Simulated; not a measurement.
`O/C=N/[SiH2]Cl` and `C=N[SiH2]Cl` differ in one atom or group.

PBE0-D4/def2-TZVP geometries, multiplicity 1. Each molecule was computed in one conformer, which needn't be the lowest.

```tsv
property	`O/C=N/[SiH2]Cl`
HOMO–LUMO gap (B3LYP/def2-TZVPP) / eV	7.26
HOMO energy (B3LYP/def2-TZVPP) / eV	-7.92
HOMO energy (PBE0/def2-TZVPP) / eV	-8.16
LUMO energy (PBE0/def2-TZVPP) / eV	-0.40
LUMO energy (ωB97M-V/def2-TZVPP) / eV	1.84
HOMO energy (ωB97M-V/def2-TZVPP) / eV	-10.48
```

Question: What does the change do to each property? (An estimate is asked.)

Answer: Computed: 
```
                             property  `C=N[SiH2]Cl`  shift
HOMO–LUMO gap (B3LYP/def2-TZVPP) / eV           5.84  -1.42
  HOMO energy (B3LYP/def2-TZVPP) / eV          -7.36   0.56
   HOMO energy (PBE0/def2-TZVPP) / eV          -7.59   0.57
   LUMO energy (PBE0/def2-TZVPP) / eV          -1.27  -0.87
LUMO energy (ωB97M-V/def2-TZVPP) / eV           0.97  -0.87
HOMO energy (ωB97M-V/def2-TZVPP) / eV          -9.90   0.58
```

With PBE0 the HOMO rises by 0.57 eV and the LUMO falls by 0.87 eV, so the gap narrows by about 1.44 eV. PBE moves the HOMO by 0.54 eV and ωB97M-V by 0.58 eV.

B3LYP here is the variant with VWN-RPA as its local correlation; programs differ in this.

Positive LUMOs are unbound, so they and the gaps depend on the basis.

Wall times of runs on species here (8 to 9 atoms): PBE0-D4/def2-TZVPP single point (2 runs), 2.3 to 3.5 s each on 2 to 4 threads; PBE0-D4/def2-TZVP vibrational analysis, 2 min on 2 threads. They ran on Arm Neoverse V1 or Intel Xeon Platinum 8375C. The hosts were shared, and the program was a development build.
